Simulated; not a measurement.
Input:

Input:
```yaml
crystal:
  periodic: [false, false, false]
  atoms:
    - {symbol: Sb, position_ang: [0.03058187, 0.00265843, 1.23415759]}
    - {symbol: I, position_ang: [1.01770123, -1.93327719, -0.61521398]}
    - {symbol: I, position_ang: [-1.04712907, 1.93071907, -0.57237163]}
basis:
  gaussian:
    orbitals: def2-TZVPD
hamiltonian:
  xc: {name: B2PLYP}
total_charge: -1
magnetization: {spin_polarized: false}
correlation: {electrons: outside_noble_gas}
```

Q: Predict the final energy.

A: -834.99523 Eh (B2PLYP/def2-TZVPD). The basis has 174 functions.
